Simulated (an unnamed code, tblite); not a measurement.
Cost and result up the ladder for GaMe2I (C₂H₆GaI) (10 atoms). Total charge 0; singlet. Geometry: r2SCAN-D4/def2-SVP.

```xyz
10

Ga   -0.055    0.475    0.234
C     0.072    0.503   -1.719
H    -0.800   -0.012   -2.155
H     0.973   -0.039   -2.049
H     0.107    1.530   -2.107
C    -0.012   -1.063    1.443
H     0.989   -1.526    1.413
H    -0.737   -1.827    1.118
H    -0.233   -0.770    2.478
I    -0.305    2.730    1.345
```

The unnamed code on 4 threads of Arm Neoverse V1 on a shared host; xTB runs through tblite. Times are rough, summed over both states, and most runs start from the orbitals of an earlier one. PBE0-D4/def2-TZVP serves as the yardstick here, not as an exact answer. The other state is a triplet.

In the def2 sets I takes a core potential; there is no spin–orbit coupling. The xTB rows come from tblite.

xTB has no spin-polarisation term.

| level | functions | wall time | vertical triplet (eV) | difference from PBE0-D4/def2-TZVP (eV) |
| --- | --- | --- | --- | --- |
| GFN2-xTB | 32 | – | 4.78 | 0.15 |
| GFN1-xTB | 38 | – | 5.60 | 0.97 |
| PBE-D4/def2-TZVP | 196 | 6.7 s | 4.28 | -0.34 |
| PBE0-D4/def2-TZVP | 196 | 13 s | 4.63 | 0.00 |
| r2SCAN-D4/def2-TZVP (with forces) | 196 | 17 s | 4.38 | -0.24 |
